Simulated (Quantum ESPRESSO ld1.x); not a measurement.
Values are calculated unless marked as measured or tabulated.
Problem. The aim is neutral protactinium in [Rn] 5f2 6d1 7s2. This ld1.x (Quantum ESPRESSO 7.5) run was made with `OMP_NUM_THREADS=1 ld1.x < ld1.in > ld1.out`. Can the result be used? Name any fault.

```
 &input
    zed=91.0,
    iswitch=1,
    rel=1,
    lsd=1,
    dft='PZ',
    config='[Rn] 5f2 6d1 7s2 5g1',
    prefix='ld1',
    max_out_wfc=37,
    file_charge='ld1.rho',
 /
```

Output (excerpt):

```
     Program LD1 v.7.5 starts

 %%%%%%%%%%%%%%%%%%%%%%%%%%%%%%%%%%%%%%%%%%%%%%%%%%%%%%%%%%%%%%%%%%%%%%%%%%%%%%
     Error in routine el_config (19):
     l not found:G
 %%%%%%%%%%%%%%%%%%%%%%%%%%%%%%%%%%%%%%%%%%%%%%%%%%%%%%%%%%%%%%%%%%%%%%%%%%%%%%

     stopping ...
```

Solution. No (refused). The line at issue: config='[Rn] 5f2 6d1 7s2 5g1'. The program stops in el_config with "l not found:G": the config string knows s, p, d and f alone. The sound input gives -27192.298 hartree.
